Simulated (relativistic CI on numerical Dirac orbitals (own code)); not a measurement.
**Energy levels of Pa2+**

These numbers are calculated, not measured: Dirac-Coulomb-Breit CI, separate exchange-only KLI orbitals for each configuration, QED by a radiative potential, valence Slater integrals scaled by 0.85, P86 correlation energy added to each configuration (own radial code, finite nucleus).

Configurations in the expansion (outside the closed core [Rn]): 5f2 6d, 5f 6d2, 5f3, 6d3, 5f 7s2, 5f2 7p, 6d2 7s, 5f 6d 7p, 6d 7s2, 5f2 6f, 5f 7s 7p, 5f2 7d, 5f 6d 5g, 5f2 8s, 5f 6d 7d, 6d2 7p, 5f2 8p, 5f 6d 8s, 5f 6d 8p, 6d 7s 7p, 5f 6f 7p, 6d 6f 7p, 5f2 9s, 6d 5g2, 5f 7s 8s, 5f 7p2, 5f2 8d, 5f 6d 6f, 6d2 6f, 5f 6d 9s, 5f2 5g, 5f2 7f, 5f2 9p, 5f 6d 8d, 5f 8s2, 5f 5g 7p. Levels of other configurations are missing.

```tsv
No.	Configuration	Term	J	E (cm⁻¹)	%	Landé g	jj configuration (%)
1	5f2(3H) 6d	4K	11/2	0.0	71	0.823	5f5/2^2 6d3/2 (98)
2	5f2(3H) 6d	2H	9/2	2588.3	48	0.833	5f5/2^2 6d3/2 (66)
3	5f2(3F) 6d	4G	5/2	2712.8	72	0.662	5f5/2^2 6d3/2 (73)
4	5f2(3H) 6d	4K	13/2	3889.5	90	0.975	5f5/2 5f7/2 6d3/2 (60)
5	5f2(1G) 6d	2H	9/2	4007.6	50	0.857	5f5/2^2 6d5/2 (55)
6	5f2(3H) 6d	2H	11/2	4163.0	43	0.993	5f5/2 5f7/2 6d3/2 (61)
7	5f2(3F) 6d	4H	7/2	4204.5	73	0.741	5f5/2^2 6d3/2 (75)
8	5f 6d2(3F)	4I°	9/2	5311.0	47	0.789	5f5/2 6d3/2^2 (60)
9	5f2(3F) 6d	4G	7/2	5357.1	75	0.953	5f5/2 5f7/2 6d3/2 (54)
10	5f2(3H) 6d	4I	11/2	6170.3	91	0.974	5f5/2 5f7/2 6d3/2 (58)
11	5f2(3F) 6d	4H	9/2	7069.3	82	1.001	5f5/2 5f7/2 6d3/2 (58)
12	5f 6d2(3F)	4H°	7/2	7269.6	65	0.755	5f5/2 6d3/2^2 (79)
13	5f2(3H) 6d	4K	15/2	7693.1	99	1.090	5f5/2 5f7/2 6d5/2 (69)
14	5f2(3F) 6d	2F	5/2	8236.9	34	0.970	5f5/2^2 6d5/2 (35)
15	5f2(3F) 6d	4G	9/2	8367.4	75	1.109	5f5/2 5f7/2 6d5/2 (67)
16	5f2(3H) 6d	2I	11/2	8599.9	40	1.057	5f5/2 5f7/2 6d5/2 (56)
17	5f 6d2(3F)	4I°	11/2	8907.2	58	0.974	5f5/2 6d3/2 6d5/2 (48)
18	5f 6d2(3F)	4F°	3/2	8999.2	43	0.541	5f5/2 6d3/2^2 (41)
19	5f2(3H) 6d	4I	13/2	9087.0	46	1.101	5f5/2 5f7/2 6d5/2 (94)
20	5f2(3H) 6d	4I	13/2	9281.9	48	1.097	5f7/2^2 6d3/2 (41)
21	5f 6d2(3F)	2G°	9/2	9402.9	31	0.996	5f5/2 6d3/2 6d5/2 (76)
22	5f2(3F) 6d	4P	1/2	9647.6	52	1.792	5f5/2^2 6d3/2 (67)
23	5f2(3F) 6d	4H	11/2	10182.8	90	1.117	5f5/2 5f7/2 6d5/2 (69)
24	5f2(3F) 6d	4P	3/2	10623.1	50	1.287	5f5/2^2 6d5/2 (44)
25	5f2(1G) 6d	2H	9/2	10684.9	49	0.990	5f5/2 5f7/2 6d3/2 (47)
26	5f 6d2(3F)	4F°	5/2	10690.5	29	0.885	5f5/2 6d3/2^2 (36)
27	5f2(3F) 6d	4F	3/2	10707.1	69	0.541	5f5/2^2 6d3/2 (44)
28	5f2(3F) 6d	2F	7/2	10850.9	44	0.965	5f5/2 5f7/2 6d5/2 (32)
29	5f2(3F) 6d	4H	7/2	11304.6	47	0.872	5f5/2^2 6d3/2 (47)
30	5f 6d2(3F)	2G°	7/2	11322.0	38	0.937	5f5/2 6d3/2 6d5/2 (31)
```

Energies count from the lowest computed level; ° marks odd parity. Percentages are summed over parent terms; the parents shown are those of the largest component, closed shells are left out there. Filled j subshells are mostly left out of the jj labels.

The mean weight of the leading LS term, summed over parents, in these 30 levels is 58 %, and that of the leading jj configuration (from the same eigenvectors) 58 %.

Correlation outside the listed configurations is missing or only estimated: errors of thousands of cm⁻¹ between configurations and terms are usual at this charge. Rates and lifetimes follow the computed energies and can be off by large factors. The fine structure of a lone outer electron comes out too small, for d and f at times inverted, and misplaced configurations move strength between like terms.

LS names give the leading component of a level, which can be under half, so a name can repeat, a term be missing and a line seem to break the LS rules.

Cost: the run behind this took 7.3 s of wall time on one thread (processor not recorded).
